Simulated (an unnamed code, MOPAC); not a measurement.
System: InBr₂ (charge +1, singlet). SMILES: [Br][In+][Br]
Coordinates optimised at B3LYP-D3(BJ)/def2-TZVP (unnamed code):
```
In
Br 1 2.3685
Br 1 2.3685 2 180.00
```
Charge +1, spin multiplicity 1.

Unscaled harmonic wavenumbers (cm⁻¹) in rising order, each level at its own minimum reached from this structure; the order of modes can differ between levels, and a negative number is imaginary. B3LYP-D3(BJ)/def2-TZVP (unnamed code): 64, 64, 223, 357.

PM6 (MOPAC): 57, 57, 230, 365. Zero-point energy 1.0 against 1.0 kcal/mol.

HF/LANL2DZ (unnamed code): 60, 60, 207, 331. Zero-point energy 0.9 against 1.0 kcal/mol.
